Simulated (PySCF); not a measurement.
PySCF input file for Ge(F)2(SeH)2 (F2GeH2Se2), SMILES [F][Ge]([F])([SeH])[SeH], CAM-B3LYP/def2-TZVP. Geometry: B3LYP-D3(BJ)/def2-SVP. Other conformers were not sampled.

```python
import numpy as np
from pyscf import gto, scf, dft, lo
from pyscf.data import radii
from pyscf.prop.polarizability import rks as pol

mol = gto.M(
    atom='''
    F    -0.14724498    1.35698299   -1.63678244
    Ge   -0.00000000   -0.00000000   -0.56235674
    F     0.14724497   -1.35698299   -1.63678244
    Se   -2.00354610   -0.00375852    0.65216993
    Se    2.00354610    0.00375852    0.65216993
    H    -1.47444306   -1.04598692    1.55497196
    H     1.47444305    1.04598692    1.55497196
    ''',
    basis='def2-TZVP',
    charge=0,
    spin=0,
    symmetry=True,
    max_memory=1600,
    verbose=4,
)
mf = dft.RKS(mol, xc='cam-b3lyp').density_fit(auxbasis='def2-universal-jkfit')
mf.grids.level = 3
mf.conv_tol = 1e-10
mf.max_cycle = 100
mf.kernel()
mf.analyze()

# [left out here: the lines that compute and print the populations, bond orders and multipoles]
```

Log of the run:

```
PySCF version 2.14.0

[INPUT] verbose = 4
[INPUT] num. atoms = 7
[INPUT] num. electrons = 120
[INPUT] charge = 0
[INPUT] spin (= nelec alpha-beta = 2S) = 0
[INPUT] symmetry True subgroup None
[INPUT] Mole.unit = angstrom
[INPUT] Symbol           X                Y                Z      unit          X                Y                Z       unit  Magmom
[INPUT]  1 F     -0.147244980000   1.356982990000  -1.636782440000 AA   -0.278252685417   2.564326206793  -3.093070537097 Bohr   0.0
[INPUT]  2 Ge     0.000000000000   0.000000000000  -0.562356740000 AA    0.000000000000   0.000000000000  -1.062700222903 Bohr   0.0
[INPUT]  3 F      0.147244970000  -1.356982990000  -1.636782440000 AA    0.278252666520  -2.564326206793  -3.093070537097 Bohr   0.0
[INPUT]  4 Se    -2.003546100000  -0.003758520000   0.652169930000 AA   -3.786153406940  -0.007102573434   1.232422554377 Bohr   0.0
[INPUT]  5 Se     2.003546100000   0.003758520000   0.652169930000 AA    3.786153406940   0.007102573434   1.232422554377 Bohr   0.0
[INPUT]  6 H     -1.474443060000  -1.045986920000   1.554971960000 AA   -2.786293569666  -1.976628808677   2.938471135778 Bohr   0.0
[INPUT]  7 H      1.474443050000   1.045986920000   1.554971960000 AA    2.786293550768   1.976628808677   2.938471135778 Bohr   0.0

nuclear repulsion = 1080.97376021578
point group symmetry = C2
symmetry origin: [-1.57477166e-09  0.00000000e+00 -6.92899567e-09]
symmetry axis x: [1.00000000e+00 2.69718489e-09 7.09907142e-10]
symmetry axis y: [ 2.69718489e-09 -1.00000000e+00  2.55885468e-17]
symmetry axis z: [-7.09907142e-10  2.99226044e-17  1.00000000e+00]
num. orbitals of irrep A = 111
num. orbitals of irrep B = 107
number of shells = 78
number of NR pGTOs = 414
number of NR cGTOs = 218
basis = def2-TZVP
ecp = {}


[settings echo left out]
init E= -7079.39276507689
HOMO (B) = -0.296719350958254  LUMO (A) = -0.0843452089926799  gap/eV = 5.77899
cycle= 1 E= -7081.36470073814  delta_E= -1.97  |g|=  1.2  |ddm|= 2.44
[...]
MO #178 (B #87), energy= 3.56854286654905 occ= 0
MO #179 (A #92), energy= 3.61126146648897 occ= 0
MO #180 (A #93), energy= 3.63567076453622 occ= 0
MO #181 (B #88), energy= 3.64738085338981 occ= 0
MO #182 (B #89), energy= 3.66646979801495 occ= 0
MO #183 (A #94), energy= 3.77351375875978 occ= 0
MO #184 (B #90), energy= 3.7741142054181 occ= 0
MO #185 (A #95), energy= 4.04848527625016 occ= 0
MO #186 (B #91), energy= 4.14551794225107 occ= 0
MO #187 (B #92), energy= 4.64234595716245 occ= 0
MO #188 (A #96), energy= 4.70751616805276 occ= 0
MO #189 (B #93), energy= 4.99233544756766 occ= 0
MO #190 (A #97), energy= 5.67795029877949 occ= 0
MO #191 (B #94), energy= 6.71556357548749 occ= 0
MO #192 (A #98), energy= 6.7340349815918 occ= 0
MO #193 (A #99), energy= 6.93053501252607 occ= 0
MO #194 (B #95), energy= 6.93064507098269 occ= 0
MO #195 (A #100), energy= 6.94361924300187 occ= 0
MO #196 (A #101), energy= 6.94614273487488 occ= 0
MO #197 (B #96), energy= 6.94630756298932 occ= 0
MO #198 (B #97), energy= 6.94864797651626 occ= 0
MO #199 (A #102), energy= 6.95016121307374 occ= 0
MO #200 (B #98), energy= 6.96758411410608 occ= 0
MO #201 (B #99), energy= 6.98826634070175 occ= 0
MO #202 (B #100), energy= 6.99635170845038 occ= 0
MO #203 (A #103), energy= 6.99971279966942 occ= 0
MO #204 (A #104), energy= 7.00666816836481 occ= 0
MO #205 (B #101), energy= 7.03046068983373 occ= 0
MO #206 (A #105), energy= 7.0377779862663 occ= 0
MO #207 (B #102), energy= 8.34613731158962 occ= 0
MO #208 (A #106), energy= 8.34849916114051 occ= 0
MO #209 (A #107), energy= 8.38299505174086 occ= 0
MO #210 (B #103), energy= 8.3948322512249 occ= 0
MO #211 (B #104), energy= 8.56644222896498 occ= 0
MO #212 (B #105), energy= 8.58616676929496 occ= 0
MO #213 (A #108), energy= 8.60729941507022 occ= 0
MO #214 (A #109), energy= 8.66766607445727 occ= 0
MO #215 (A #110), energy= 8.90879110160261 occ= 0
MO #216 (B #106), energy= 8.9587934355341 occ= 0
MO #217 (A #111), energy= 56.8928869105753 occ= 0
MO #218 (B #107), energy= 57.0385936797477 occ= 0
 ** Mulliken pop on meta-lowdin orthogonal AOs  **
 ** Mulliken pop  **
pop of  0 F 1s            1.99996
pop of  0 F 2s            1.87223
pop of  0 F 3s            0.00249
pop of  0 F 4s            0.00048
pop of  0 F 5s            0.00004
pop of  0 F 2px           1.94114
pop of  0 F 2py           1.81228
pop of  0 F 2pz           1.85646
pop of  0 F 3px           0.00298
pop of  0 F 3py           0.00098
pop of  0 F 3pz           0.00186
pop of  0 F 4px           0.00013
pop of  0 F 4py           0.00046
pop of  0 F 4pz           0.00028
pop of  0 F 3dxy          0.00082
pop of  0 F 3dyz          0.00234
pop of  0 F 3dz^2         0.00102
pop of  0 F 3dxz          0.00056
pop of  0 F 3dx2-y2       0.00119
pop of  0 F 4dxy          0.00011
pop of  0 F 4dyz          0.00041
pop of  0 F 4dz^2         0.00014
pop of  0 F 4dxz          0.00008
pop of  0 F 4dx2-y2       0.00019
pop of  0 F 4f-3          0.00002
pop of  0 F 4f-2          0.00002
pop of  0 F 4f-1          0.00005
pop of  0 F 4f+0          0.00002
pop of  0 F 4f+1          0.00000
pop of  0 F 4f+2          0.00006
pop of  0 F 4f+3          0.00001
pop of  1 Ge 1s           1.99998
pop of  1 Ge 2s           1.99968
pop of  1 Ge 3s           1.99894
pop of  1 Ge 4s           1.04372
pop of  1 Ge 5s           0.00894
pop of  1 Ge 6s           0.00108
pop of  1 Ge 2px          1.99995
pop of  1 Ge 2py          1.99995
pop of  1 Ge 2pz          1.99995
pop of  1 Ge 3px          1.99977
pop of  1 Ge 3py          1.99976
pop of  1 Ge 3pz          1.99977
pop of  1 Ge 4px          0.71268
pop of  1 Ge 4py          0.43493
pop of  1 Ge 4pz          0.54265
pop of  1 Ge 5px          0.01565
pop of  1 Ge 5py          0.01393
pop of  1 Ge 5pz          0.01325
pop of  1 Ge 6px          0.00061
pop of  1 Ge 6py          0.00020
pop of  1 Ge 6pz          0.00021
pop of  1 Ge 3dxy         1.99962
pop of  1 Ge 3dyz         1.99921
pop of  1 Ge 3dz^2        1.99960
pop of  1 Ge 3dxz         1.99955
pop of  1 Ge 3dx2-y2      1.99941
pop of  1 Ge 4dxy         0.00582
pop of  1 Ge 4dyz         0.00589
pop of  1 Ge 4dz^2        0.00643
pop of  1 Ge 4dxz         0.00863
pop of  1 Ge 4dx2-y2      0.00758
pop of  1 Ge 5dxy         0.00308
pop of  1 Ge 5dyz         0.00156
pop of  1 Ge 5dz^2        0.00391
pop of  1 Ge 5dxz         0.00405
pop of  1 Ge 5dx2-y2      0.00293
pop of  1 Ge 6dxy         0.00049
pop of  1 Ge 6dyz         0.00107
pop of  1 Ge 6dz^2        0.00072
pop of  1 Ge 6dxz         0.00054
pop of  1 Ge 6dx2-y2      0.00098
pop of  1 Ge 4f-3         0.00083
pop of  1 Ge 4f-2         0.00209
pop of  1 Ge 4f-1         0.00202
pop of  1 Ge 4f+0         0.00059
pop of  1 Ge 4f+1         0.00078
pop of  1 Ge 4f+2         0.00225
pop of  1 Ge 4f+3         0.00136
pop of  2 F 1s            1.99996
pop of  2 F 2s            1.87223
pop of  2 F 3s            0.00249
pop of  2 F 4s            0.00048
pop of  2 F 5s            0.00004
pop of  2 F 2px           1.94114
pop of  2 F 2py           1.81228
pop of  2 F 2pz           1.85646
pop of  2 F 3px           0.00298
pop of  2 F 3py           0.00098
pop of  2 F 3pz           0.00186
pop of  2 F 4px           0.00013
pop of  2 F 4py           0.00046
pop of  2 F 4pz           0.00028
pop of  2 F 3dxy          0.00082
pop of  2 F 3dyz          0.00234
pop of  2 F 3dz^2         0.00102
pop of  2 F 3dxz          0.00056
pop of  2 F 3dx2-y2       0.00119
pop of  2 F 4dxy          0.00011
pop of  2 F 4dyz          0.00041
pop of  2 F 4dz^2         0.00014
pop of  2 F 4dxz          0.00008
pop of  2 F 4dx2-y2       0.00019
pop of  2 F 4f-3          0.00002
pop of  2 F 4f-2          0.00002
pop of  2 F 4f-1          0.00005
pop of  2 F 4f+0          0.00002
pop of  2 F 4f+1          0.00000
pop of  2 F 4f+2          0.00006
pop of  2 F 4f+3          0.00001
pop of  3 Se 1s           1.99997
pop of  3 Se 2s           1.99962
pop of  3 Se 3s           1.99869
pop of  3 Se 4s           1.76777
pop of  3 Se 5s           0.00185
pop of  3 Se 6s           0.00158
pop of  3 Se 2px          1.99998
pop of  3 Se 2py          1.99998
pop of  3 Se 2pz          1.99998
pop of  3 Se 3px          1.99977
pop of  3 Se 3py          1.99979
pop of  3 Se 3pz          1.99977
pop of  3 Se 4px          1.42603
pop of  3 Se 4py          1.53338
pop of  3 Se 4pz          1.38283
pop of  3 Se 5px          0.00324
pop of  3 Se 5py          0.00539
pop of  3 Se 5pz          0.00851
pop of  3 Se 6px          0.00038
pop of  3 Se 6py          0.00035
pop of  3 Se 6pz          0.00042
pop of  3 Se 3dxy         1.99985
pop of  3 Se 3dyz         1.99982
pop of  3 Se 3dz^2        1.99986
pop of  3 Se 3dxz         1.99983
pop of  3 Se 3dx2-y2      1.99984
pop of  3 Se 4dxy         0.00614
pop of  3 Se 4dyz         0.00412
pop of  3 Se 4dz^2        0.00111
pop of  3 Se 4dxz         0.00778
pop of  3 Se 4dx2-y2      0.00692
pop of  3 Se 5dxy         0.00038
pop of  3 Se 5dyz         0.00042
pop of  3 Se 5dz^2        0.00038
pop of  3 Se 5dxz         0.00029
pop of  3 Se 5dx2-y2      0.00058
pop of  3 Se 6dxy         0.00002
pop of  3 Se 6dyz         0.00003
pop of  3 Se 6dz^2        0.00002
pop of  3 Se 6dxz         0.00004
pop of  3 Se 6dx2-y2      0.00003
pop of  3 Se 4f-3         0.00013
pop of  3 Se 4f-2         0.00049
pop of  3 Se 4f-1         0.00023
pop of  3 Se 4f+0         0.00021
pop of  3 Se 4f+1         0.00017
pop of  3 Se 4f+2         0.00092
pop of  3 Se 4f+3         0.00023
pop of  4 Se 1s           1.99997
pop of  4 Se 2s           1.99962
pop of  4 Se 3s           1.99869
pop of  4 Se 4s           1.76777
pop of  4 Se 5s           0.00185
pop of  4 Se 6s           0.00158
pop of  4 Se 2px          1.99998
pop of  4 Se 2py          1.99998
pop of  4 Se 2pz          1.99998
pop of  4 Se 3px          1.99977
pop of  4 Se 3py          1.99979
pop of  4 Se 3pz          1.99977
pop of  4 Se 4px          1.42603
pop of  4 Se 4py          1.53338
pop of  4 Se 4pz          1.38283
pop of  4 Se 5px          0.00324
pop of  4 Se 5py          0.00539
pop of  4 Se 5pz          0.00851
pop of  4 Se 6px          0.00038
pop of  4 Se 6py          0.00035
pop of  4 Se 6pz          0.00042
pop of  4 Se 3dxy         1.99985
pop of  4 Se 3dyz         1.99982
pop of  4 Se 3dz^2        1.99986
pop of  4 Se 3dxz         1.99983
pop of  4 Se 3dx2-y2      1.99984
pop of  4 Se 4dxy         0.00614
pop of  4 Se 4dyz         0.00412
pop of  4 Se 4dz^2        0.00111
pop of  4 Se 4dxz         0.00778
pop of  4 Se 4dx2-y2      0.00692
pop of  4 Se 5dxy         0.00038
pop of  4 Se 5dyz         0.00042
pop of  4 Se 5dz^2        0.00038
pop of  4 Se 5dxz         0.00029
pop of  4 Se 5dx2-y2      0.00058
pop of  4 Se 6dxy         0.00002
pop of  4 Se 6dyz         0.00003
pop of  4 Se 6dz^2        0.00002
pop of  4 Se 6dxz         0.00004
pop of  4 Se 6dx2-y2      0.00003
pop of  4 Se 4f-3         0.00013
pop of  4 Se 4f-2         0.00049
pop of  4 Se 4f-1         0.00023
pop of  4 Se 4f+0         0.00021
pop of  4 Se 4f+1         0.00017
pop of  4 Se 4f+2         0.00092
pop of  4 Se 4f+3         0.00023
pop of  5 H 1s            0.90654
pop of  5 H 2s            0.00638
pop of  5 H 3s            0.00080
pop of  5 H 2px           0.00074
pop of  5 H 2py           0.00238
pop of  5 H 2pz           0.00194
pop of  6 H 1s            0.90654
pop of  6 H 2s            0.00638
pop of  6 H 3s            0.00080
pop of  6 H 2px           0.00074
pop of  6 H 2py           0.00238
pop of  6 H 2pz           0.00194
 [note: PySCF takes these on meta-Lowdin orbitals]
 ** Mulliken atomic charges  **
charge of    0F =     -0.49879
charge of    1Ge =      1.15342
charge of    2F =     -0.49879
charge of    3Se =     -0.15913
charge of    4Se =     -0.15913
charge of    5H =      0.08121
charge of    6H =      0.08121
Dipole moment(X, Y, Z, Debye):  0.00000,  0.00000,  3.20818
Mulliken charges [-0.3588  0.8973 -0.3588 -0.2258 -0.2258  0.136   0.136 ] spin [0. 0. 0. 0. 0. 0. 0.]
lowdin charges [-0.1323 -0.0369 -0.1323  0.0935  0.0935  0.0573  0.0573] spin [0. 0. 0. 0. 0. 0. 0.]
meta_lowdin charges [-0.4988  1.1534 -0.4988 -0.1591 -0.1591  0.0812  0.0812] spin [0. 0. 0. 0. 0. 0. 0.]
IAO charges [-0.519   1.2084 -0.519  -0.1539 -0.1539  0.0687  0.0687] spin [0. 0. 0. 0. 0. 0. 0.]
bond order F1-Ge2: Mayer 0.954, Wiberg (Lowdin) 1.474
bond order Ge2-F3: Mayer 0.954, Wiberg (Lowdin) 1.474
bond order Ge2-Se4: Mayer 1.068, Wiberg (Lowdin) 1.519
bond order Ge2-Se5: Mayer 1.068, Wiberg (Lowdin) 1.519
bond order Se4-Se5: Mayer 0.070, Wiberg (Lowdin) 0.107
bond order Se4-H6: Mayer 0.953, Wiberg (Lowdin) 1.012
bond order Se5-H7: Mayer 0.953, Wiberg (Lowdin) 1.012
dipole / D [0.     0.     3.2082] traceless quadrupole (Buckingham) / D A [[ 4.013   1.3125 -0.    ]
 [ 1.3125 -2.6273  0.    ]
 [-0.      0.     -1.3857]]
ESP charges [-0.1886  0.2877 -0.1886 -0.0577 -0.0577  0.1024  0.1024]
Isotropic polarizability 79.9076131853
Polarizability anisotropy 39.9266109284
```

The run converged.
